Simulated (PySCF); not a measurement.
Problem. Give a PBE0-D3(BJ)/def2-SVP geometry of `C=C[C@H](C)c1ccc2c(c1)C2`.

Solution. 
```xyz
23
C11H12 angstrom
C      2.8279   -1.2183   -1.1913
C      2.0710   -0.8871   -0.1456
C      1.3708    0.4336    0.0317
C      1.9139    1.1847    1.2510
C     -0.1335    0.2359    0.1042
C     -0.9440    0.7029   -0.9446
C     -2.3447    0.5530   -0.9673
C     -2.8456   -0.0996    0.1370
C     -2.0772   -0.5561    1.1506
C     -0.7091   -0.4290    1.2143
C     -3.5477   -0.7869    1.2605
H      2.9881   -0.5232   -2.0223
H      3.3136   -2.1951   -1.2595
H      1.9318   -1.6136    0.6659
H      1.5803    1.0415   -0.8635
H      1.3896    2.1430    1.3845
H      1.7851    0.6006    2.1756
H      2.9891    1.3855    1.1325
H     -0.4537    1.2061   -1.7831
H     -2.9405    0.9326   -1.8014
H     -0.0909   -0.7982    2.0371
H     -4.1390   -0.1951    1.9759
H     -3.9507   -1.8002    1.1104
```

Any rigid rotation of these coordinates is as good. Atoms count from 1 in this order. Of the pairs four or more bonds apart, H15···H19 is among the closest relative to their van der Waals radii: 2.24 Å, 93 % of the sum of Bondi's values. The 6-membered ring C5–C6–C7–C8–C9–C10 has internal angles of 113.5° to 124.7° (sum 720°, against 720° for a flat polygon); it is planar, 0.00 Å rms from its mean plane, widest ring torsion 0°. The 12 C–C bonds span 1.333 Å (C1=C2, drawn double) to 1.532 Å (C3–C4, drawn single), a spread of 0.199 Å. The 3-membered ring C8–C9–C11 has internal angles of 53.8° to 63.1°.

Bonds between heavy atoms (Å): C1=C2 1.333, C2–C3 1.505, C3–C4 1.532, C3–C5 1.519, C5–C6 1.405, C6–C7 1.409, C7–C8 1.377, C8–C9 1.351, C9–C10 1.375, C9–C11 1.493, C5–C10 1.416, C8–C11 1.493.

Level of theory: PySCF, PBE0-D3(BJ)/def2-SVP geometry optimisation, gas phase.

Point group: C1 (no symmetry element, even within 0.4 Å). Stationary, but not proved a minimum. The numbers are those of one conformer (C1–C2–C3–C4 -116°, C2–C3–C5–C6 -111°).

Rough CPU time on one thread of a shared machine: about 5 min. That covers the optimisation of the geometry.

Run time: the PBE0-D3(BJ)/def2-SVP geometry optimisation behind this (23 atoms in its input) took 4.9 min of wall time on one thread (processor not recorded).
